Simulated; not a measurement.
Spin states of Al(Me)2 ([CH3][Al][CH3]). Each multiplicity (2, 4) was relaxed separately from this start (or a copy with other small noise):

```xyz
9

Al     0.5945    -0.0644     0.6970
C      1.4349     0.1770    -1.1635
H      2.1205    -0.6093    -1.3775
H      1.9186     1.1272    -1.1847
H      0.6758     0.1804    -1.8946
C     -1.3812    -0.1676     1.1719
H     -1.8739    -1.0657     0.7152
H     -1.9504     0.6761     0.8072
H     -1.5388    -0.2537     2.2290
```

Charge 0. Energies are electronic, without zero-point terms. Only these multiplicities were tried. The multiplicity alone is fixed; the spatial state is the one that the search reached.

Which multiplicity is lowest with PBE0/def2-TZVP (unrestricted), and by how much?

Doublet < quartet. The doublet lies lowest; the quartet follows 83.0 kcal/mol above it.

```tsv
state	ΔE (kcal/mol)	<S²>	point group	bonding	Hessian
doublet	0.0	0.75	C2v	same bonds, bent, 118°	minimum
quartet	83.0	3.76	C2v	same bonds, bent, 86°	minimum
```

- doublet: distances Al1–C2 1.971 Å, Al1–C6 1.971 Å; angles at Al1 118°.
- quartet: distances Al1–C2 2.152 Å, Al1–C6 2.152 Å; angles at Al1 86°.
